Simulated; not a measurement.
```yaml
crystal:
  periodic: [false, false, false]
  atoms:
    - {symbol: N, position_ang: [-0.867671, -0.104768, 0.482175]}
    - {symbol: Ga, position_ang: [0.915536, 0.093271, -0.509927]}
    - {symbol: F, position_ang: [2.016937, -0.551929, 0.696627]}
    - {symbol: F, position_ang: [0.602052, -0.909394, -1.917604]}
    - {symbol: F, position_ang: [0.941079, 1.831437, -0.761450]}
    - {symbol: H, position_ang: [-1.493897, -0.708606, -0.041206]}
    - {symbol: H, position_ang: [-0.714076, -0.510213, 1.400177]}
    - {symbol: H, position_ang: [-1.307759, 0.803102, 0.595310]}
basis:
  gaussian: {orbitals: cc-pVTZ-PP, fitting: {mean_field: def2-universal-jkfit}}
hamiltonian: {xc: {name: revPBE0}, dispersion: d4}
output: {forces: true}
```

```sh
$ dft run in.yaml --threads 4 --pin off --events-out ev --progress --plain --max-ram 10444MiB
```

Output, abridged:

```
Functional definition: revPBE0
Error: <dir> the basis set cc-pVTZ-PP has no functions for N
```

Task: What is wrong with this run?

Result: The basis set is misnamed or doesn't suit the job. The program refused the input.
